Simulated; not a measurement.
Values are calculated unless marked as measured or tabulated.
Species: No3+. Configuration: [Rn] 5f13. Level of theory: scalar-relativistic Kohn-Sham, r2SCAN, spin-polarised, spherical densities, finite nucleus; open shells are filled with parallel spins first (spin-orbit coupling, left out, can overturn this in heavy ions); meta-GGA in the generalised Kohn-Sham scheme; Fermi nuclear charge, rms radius 5.9 fm (estimated from 0.836 A^(1/3) + 0.57 fm) (a radial shooting solver on a logarithmic mesh with Libxc functionals).

Unscreened Slater integrals over Kohn-Sham orbitals (eV). They are taken over the spin-up orbitals.

| integral | value |
|---|---|
| F0(5f,5f) | 24.754 |
| F2(5f,5f) | 12.282 |
| F4(5f,5f) | 8.0319 |
| F6(5f,5f) | 5.9043 |
| F0(5f,6p) | 18.768 |
| F2(5f,6p) | 7.9808 |
| G2(5f,6p) | 4.8620 |
| G4(5f,6p) | 3.6378 |
| F0(5f,6s) | 21.966 |
| G3(5f,6s) | 6.5230 |
| F0(6p,6p) | 16.349 |
| F2(6p,6p) | 8.9605 |
| F0(6p,6s) | 17.960 |
| G1(6p,6s) | 10.919 |
| F0(6s,6s) | 20.446 |

Derived for the open shells (J is the average intra-shell exchange parameter used in DFT+U). 5f: F4/F2 = 0.654, F6/F2 = 0.481, J = (286 F2 + 195 F4 + 250 F6)/6435 = 1.019 eV.

The calculation behind this took 0.31 s of wall time on one thread (processor not recorded).
